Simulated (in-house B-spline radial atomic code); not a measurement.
## BHandHLYP excitations of the actinium ion Ac³⁺

Method: BHandHLYP. Computed with a B-spline radial code for spherical atoms: linear response of the closed shell [Xe] 4f14 5d10 6s2 6p6 with the functional's adiabatic kernel; scalar-relativistic (spin-free one-electron X2C), finite nucleus, no spin-orbit coupling, no double excitations, S, P, D and F terms only; shells from n = 4 respond. Only terms of natural parity with L up to 3 were computed.

Spin-orbit coupling is strong here, so these LS terms don't match observed levels.

Command:
```bash
python run_td.py task.json out
```
Settings (radii: box in bohr, nucleus in fm):
```
Z                        89
electrons                86
configuration            [Xe] 4f14 5d10 6s2 6p6
hamiltonian              x2c
method                   bhandhlyp
box_radius               23.08
rms_radius               5.66974
intervals                71
```

Run time, properties included: 5.5 s on 1 thread of Intel(R) Xeon(R) Platinum 8488C (Sapphire Rapids), on a shared host.

The lowest states, in the order of their Tamm-Dancoff energies; the method's threshold (minus the highest occupied level) is 44.35 eV. Labels give the largest channel, * marks a mixed state, and oscillator strengths are full-response dipole values. Semilocal kernels can invert the small singlet-triplet splittings of Rydberg terms. Energies in eV:

```
     state  full response  Tamm-Dancoff  oscillator strength
6p → 6d 3P         19.454        19.507                    -
6p → 6d 3F         19.811        19.912                    -
6p → 5f 3D         20.132        20.179                    -
6p → 6d 1F         21.101        21.122                    -
6p → 7s 3P         21.352        21.360                    -
6p → 7s 1P              ?             ?                    ?
6p → 5f 1D         23.363        23.594                    -
6p → 6d 1P         24.342        24.945                 5.89
6p → 7p 3S         26.163        26.177                    -
6p → 7p 3D         26.599        26.608                    -
6p → 7p 1D              ?             ?                    -
6p → 7p 1S         27.999        28.128                    -
```

Problem. Where does 6p → 7s 1P lie?

Solution. At 21.698 eV in full response, 21.724 eV in Tamm-Dancoff, oscillator strength 0.315.

Problem. Where does 6p → 7p 1D lie?

Solution. At 26.846 eV in full response, 26.860 eV in Tamm-Dancoff.

Problem. How large is the singlet-triplet splitting of 6p → 6d (F terms) in Tamm-Dancoff?

Solution. 1.21 eV, from the unrounded values.

Problem. What polarisabilities and dispersion coefficient does the method give?

Solution. Dipole 9.851 bohr³, quadrupole 41.28 bohr⁵, C6 78.01 hartree·bohr⁶ for two such species.
